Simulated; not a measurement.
Reaction (ligand exchange at the Al–C bond): `C#[C][Al]([F])[Cl]` + NH₃ → `[NH2][Al]([F])[Cl]` + acetylene

Gas-phase electronic energies from the program, PBE0-D4/def2-TZVP geometries. CCSD(T)/CBS is the MP2 limit (def2-TZVPP, def2-QZVPP) plus CCSD(T) − MP2 in def2-TZVPP, frozen cores. This one scheme is used for every species. Functionals use def2-TZVPP. B3LYP here is the variant with VWN-RPA as its local correlation; programs differ in this. Each species was taken in one conformer, which may not be the lowest.

**Question.** Is it downhill or uphill in electronic energy at CCSD(T)/CBS, and by how much? (Estimate.)

**Answer.** The program gave: Downhill: ΔE = -32.4 kJ/mol.

**Question.** What do these levels give: BLYP-D4, r2SCAN-D4, B2PLYP, B3LYP, MP2/def2-SVP, HF/def2-TZVPP? (Best estimate.)

**Answer.** The program gave: BLYP-D4 -32.0, r2SCAN-D4 -31.7, B2PLYP -33.3, B3LYP -34.0, MP2/def2-SVP -33.7, HF/def2-TZVPP -35.3 kJ/mol.

Largest T1 diagnostic among the species: 0.013.

Leaving LDA and LC-ωPBE aside and taking each functional with its dispersion term where it has one, the values, not all of them listed here, spread over 11.9 kJ/mol, from CAM-B3LYP-D4 to B97M-V. LDA lies −8.8 kJ/mol from PBE without D4. In def2-TZVPP, CCSD(T) changes the Hartree–Fock value by +4.2 kJ/mol (the triples alone add +2.1 kJ/mol) and MP2 changes it by +3.9 kJ/mol.

Wall times of runs on species here (4 to 6 atoms): LC-wPBE/def2-TZVPP single point, 0.75 s; CAM-B3LYP-D4/def2-TZVPP single point (4 runs), 0.4 to 2.8 s each; PBE0-D4/def2-TZVP relaxation (4 runs), 2.4 to 14 s each; PBE0-D4/def2-TZVP vibrational analysis (4 runs), 6 to 72 s each. They ran on 2 threads of AMD EPYC 7R13 (where recorded). Some hosts were shared, so the times are rough. The program was a development build.
